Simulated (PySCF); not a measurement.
Exercise with solution: oscillator strength and radiative lifetime

B(F)(Me)(SiH3) (CH₆BFSi), SMILES CB(F)[SiH3].

Geometry: r2SCAN-D4/def2-SVP. The geometry has at least one imaginary mode, so it is a saddle point at that level.

TDA-M06-2X/def2-SVPD in PySCF 2.14.0 puts the first singlet state with f over 0.02 at 7.27 eV (vertical), with the transition dipole (-0.191, 0.223, -0.301) in atomic units.

Q: Find the oscillator strength, the wavelength and the radiative lifetime that this transition would have in vacuum if emission retraced absorption.

A: 
|μ|² = 0.1768 au, so |μ| = 1.07 D. ΔE = 7.27/27.211 = 0.2672 hartree. f = (2/3) ΔE |μ|² = 0.031 (the program prints 0.031).
λ = 1239.84/7.27 = 171 nm; ν = 58636 cm⁻¹.
Einstein's coefficient A = 0.6670 ν² f s⁻¹ (ν in cm⁻¹) = 7.2e7 s⁻¹, so τ = 1/A = 14 ns. This state is S2; the lower singlet has f = 0.013. The figure is the radiative limit of this one transition; relaxation, internal conversion, crossing to triplets and a medium change what is measured.
